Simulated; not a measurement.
Reactions of CH6ClFSi2 (`FC[SiH]([SiH3])Cl`).

Program: an electronic-structure code. Geometries: PBE0-D4/def2-TZVP. ΔE: electronic, gas phase. CCSD(T)/CBS is the MP2 limit (def2-TZVPP, def2-QZVPP) plus CCSD(T) − MP2 in def2-TZVPP, frozen cores. This one scheme is used for every species. Functionals use def2-TZVPP. def2 core potentials past Kr. For Sn outer-core shells are correlated without core-valence functions, which leaves a few kJ/mol of doubt a bond. Each species was taken in one conformer, which may not be the lowest.

```json
{"reaction": "`FC[SiH]([SiH3])Cl` + `[NH2][SnH3]` → `FC[NH][SnH3]` + `[SiH3][SiH2]Cl`", "ωB97X-V (eV)": "0.06"}
{"reaction": "`FC[SiH]([SiH3])Cl` + `O[SiH3]` → `O[SiH2][SiH]([SiH3])Cl` + `CF`", "ωB97X-V (eV)": "-0.17"}
{"reaction": "`FC[SiH]([SiH3])Cl` + `CCN` → `CCNCF` + `[SiH3][SiH2]Cl`", "ωB97X-V (eV)": "0.00"}
{"reaction": "`FC[SiH]([SiH3])Cl` + `BO` → `BO[SiH]([SiH3])Cl` + `CF`", "ωB97X-V (eV)": "-1.06"}
{"reaction": "`FC[SiH]([SiH3])Cl` + `CBOC` → `C[SiH]([SiH3])CF` + `COBCl`", "ωB97X-V (eV)": "0.12"}
```

Problem. Give the CCSD(T)/CBS values in the same order. (Best estimate.)

Solution. The program gave: 0.10, -0.18, 0.04, -1.10, 0.13 eV.

Largest T1 diagnostic: 0.014, for `BO`.

Wall-clock times of runs on species here (5 to 14 atoms): PBE0-D4/def2-TZVPP single point (14 runs), 0.55 to 4.6 s each; PBE0-D4/def2-TZVP vibrational analysis (9 runs), 7.5 s to 2.5 min each. They ran on 2 to 4 threads of various AMD EPYC and Arm Neoverse processors (where recorded). Some hosts were shared, and the program was a development build.
